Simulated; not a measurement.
Reactions of `[OH][Al]([Cl])[Br]`.

Gas-phase electronic energies from the program, PBE0-D4/def2-TZVP geometries. CCSD(T)/CBS adds triple-zeta CCSD(T) − MP2 to the extrapolated MP2 energy (def2 sets, frozen cores). Functionals use def2-TZVPP. B3LYP here is the variant with VWN-RPA as its local correlation; programs differ in this. Elements past krypton have def2 core potentials. For Br, In, Sb, Zr outer-core shells are correlated without core-valence functions, which leaves a few kJ/mol of doubt a bond. Scalar relativity is left out up to krypton. Each species was taken in one conformer, which may not be the lowest.

| reaction | CCSD(T)/CBS(def2) (kJ/mol) |
| --- | --- |
| `[OH][Al]([Cl])[Br]` + `[OH][Zr]([OH])([OH])[Br]` → `[OH][Al]([Br])[Br]` + `[OH][Zr]([OH])([OH])[Cl]` | ? |
| `[OH][Al]([Cl])[Br]` + `CCC` → `C[CH2][Al]([OH])[Cl]` + `CBr` | 180 |
| `[OH][Al]([Cl])[Br]` + `OC([SiH3])O[SiH3]` → `[SiH3][O][Al]([Cl])[Br]` + `OC(O)[SiH3]` | -24 |
| `[OH][Al]([Cl])[Br]` + `COB(C)Br` → `C[O][Al]([OH])[Br]` + `CB(Cl)Br` | 87 |
| `[OH][Al]([Cl])[Br]` + `[OH][SbH2]` → `[OH][Al]([OH])[Br]` + `[Cl][SbH2]` | -43 |
| `[OH][Al]([Cl])[Br]` + `FC(F)(F)C1=CC(C(F)(F)F)=[O+][Al-]([Cl])([Cl])[O]1` → `[OH][Al-]1([Cl])[O]C(C(F)(F)F)=CC(C(F)(F)F)=[O+]1` + `[Cl][Al]([Cl])[Br]` | 11 |
| `[OH][Al]([Cl])[Br]` + `[CH3][InH][Cl]` → `[OH][Al]([Cl])[Cl]` + `[CH3][InH][Br]` | -18 |
| `[OH][Al]([Cl])[Br]` + `C=C(N)S` → `[SH][Al]([Cl])[Br]` + `C=C(N)O` | ? |

Problem. Fill in the missing values. (Estimate.)

Solution. The program gave: `[OH][Al]([Cl])[Br]` + `[OH][Zr]([OH])([OH])[Br]` → `[OH][Al]([Br])[Br]` + `[OH][Zr]([OH])([OH])[Cl]`: +3.1 kJ/mol; `[OH][Al]([Cl])[Br]` + `C=C(N)S` → `[SH][Al]([Cl])[Br]` + `C=C(N)O`: +26.3 kJ/mol.

Largest T1 diagnostic: 0.016, for `[OH][Zr]([OH])([OH])[Cl]`.

Wall times of runs on species here (4 to 18 atoms): PBE0-D4/def2-TZVPP single point (25 runs), 1.1 to 8.6 s each on 2 to 11 threads, plus one NVIDIA H100 GPU for 2 of the runs; PBE0-D4/def2-TZVP vibrational analysis (22 runs), 16 s to 5.1 min each on 2 to 4 threads. They ran on various AMD EPYC, Arm Neoverse and Intel Xeon processors (where recorded). Some hosts were shared, so the times are rough. The program was a development build.
